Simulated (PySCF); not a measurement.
hexamethyldisiloxane (C6H18OSi2), SMILES C[Si](C)(C)O[Si](C)(C)C.

The structure is a stationary point at B3LYP-D3(BJ)/def2-SVP. One conformer was computed; it need not be the lowest.

Two levels are set side by side: PBE/def2-SVP (PySCF) and HF/def2-SVP (PySCF). Same geometry, gas phase. Differences are taken from unrounded values.

| quantity | HF |
|---|---|
| orbital gap (eV) | 15.06 |
| highest occupied level (eV) | -11.07 |
| lowest empty level (eV) | 3.99 |
| dipole moment (D) | 0.69 |
| mean polarisability (bohr³) | 102.8 |

Task: What does PBE give, and how far is it from HF? (The exact figures need the calculation; the answer reports its results.)

Result: 
```tsv
quantity	PBE	PBE minus HF
orbital gap (eV)	6.62	-8.44
highest occupied level (eV)	-6.19	4.89
lowest empty level (eV)	0.43	-3.55
dipole moment (D)	0.56	-0.13
mean polarisability (bohr³)	114.4	11.5
```

PBE's occupied levels lie high since its potential decays too fast outside the molecule; exact exchange lowers them and widens the gap. PBE's more diffuse valence density responds more strongly to a field. Differences between two approximate levels are no errors against the true value.

Rough cost on one machine, each run with all the roots and properties that it gave: HF against PBE about 1/5.
